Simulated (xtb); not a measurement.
O$_{3}$Re (SMILES [O]=[Re+](=[O])=[O]), charge +1, singlet, geometry from GFN2-xTB (such geometries of metal compounds can be far from the true shape) (the multiplicity is a formal guess).

The xtb input:
```
$ xtb mol.xyz --gfn 1 --chrg 1 --alpb methanol --json

# file mol.xyz
4

Re     0.09410804    -0.07891784    -0.12125114
O     -1.30913754    -0.85427840     0.30762000
O     -0.42814776     1.44831601    -0.50727999
O      0.85502242     0.14581715     1.33638946
```

**Question.** Predict the HOMO-LUMO gap from xtb with GFN1-xTB with ALPB(methanol).

**Answer.** 1.87 eV

**Question.** Estimate the total energy that GFN1-xTB with ALPB(methanol) returns for this input.

**Answer.** -15.6507 Eh

**Question.** What Mulliken partial charges in atom order does GFN1-xTB with ALPB(methanol) give?

**Answer.** Re1 1.46, O2 -0.15, O3 -0.15, O4 -0.15
